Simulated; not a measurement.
`C[O][GaH][OH]` → `[OH][GaH2]` + `C=O` at 298.15 K and 1 bar (β-hydride elimination).

Calculated with an electronic-structure code (gas phase, PBE0-D4/def2-TZVP geometries, no zero-point term in ΔE). CCSD(T)/CBS is the MP2 limit (def2-TZVPP, def2-QZVPP) plus CCSD(T) − MP2 in def2-TZVPP, frozen cores. This one scheme is used for every species. For Ga outer-core shells are correlated without core-valence functions, which leaves a few kJ/mol of doubt a bond. Scalar relativity is left out up to krypton. Each species was taken in one conformer, which may not be the lowest.

| species | CCSD(T)/CBS energy (Eh) | H − E (kJ/mol) | S (J/(mol·K)) |
| --- | --- | --- | --- |
| `C[O][GaH][OH]` | -2115.38867 | 183.1 | 336.8 |
| `[OH][GaH2]` | -2000.92981 | 82.7 | 263.1 |
| `C=O` | -114.39408 | 80.1 | 218.6 |

H − E and S are ideal-gas, rigid-rotor, harmonic terms from PBE0-D4/def2-TZVP, for one conformer and one mirror image of each species. 1 Eh = 2625.50 kJ/mol, R = 8.31446 J/(mol·K).

Question: By hand: ΔE, ΔH, ΔS and ΔG.

Answer: ΔE = (-2000.92981) + (-114.39408) − (-2115.38867) = 0.06478 Eh = 170.1 kJ/mol. Δ(H − E) = 82.7 + 80.1 − 183.1 = -20.3, so ΔH = 149.8 kJ/mol. ΔS = 263.1 + 218.6 − 336.8 = 144.9 J/(mol·K). ΔG = 149.8 − 298.15 × (144.9)/1000 = 106.6 kJ/mol.

Question: By hand: the equilibrium constant, and the temperature at which ΔG would vanish if ΔH and ΔS stayed fixed.

Answer: log₁₀ K = −ΔG/(RT ln 10) = -18.7. ΔG = 0 at ΔH/ΔS = 1034 K.

The number of gas molecules changes by +1, which sets the sign of ΔS. A doubt of 5 kJ/mol in ΔE shifts log₁₀ K by 0.9 here. Other conformers and mirror images would add mixing entropy, several J/(mol·K) or more a flexible species. These are equilibria of isolated gas molecules and say nothing of rates. Largest T1 diagnostic: 0.015 (customary marks: 0.02 for closed shells, 0.045 for open ones).

Wall times of runs on species here (4 to 9 atoms): PBE0-D4/def2-TZVPP single point (3 runs), 0.35 to 3 s each on 2 threads; PBE0-D4/def2-TZVP vibrational analysis (3 runs), 4 s to 2.4 min each on 2 threads, plus one NVIDIA H100 GPU for one of the runs. The processor was AMD EPYC 7R13 (where recorded). Some hosts and some GPUs were shared, so the times are rough. The program was a development build.
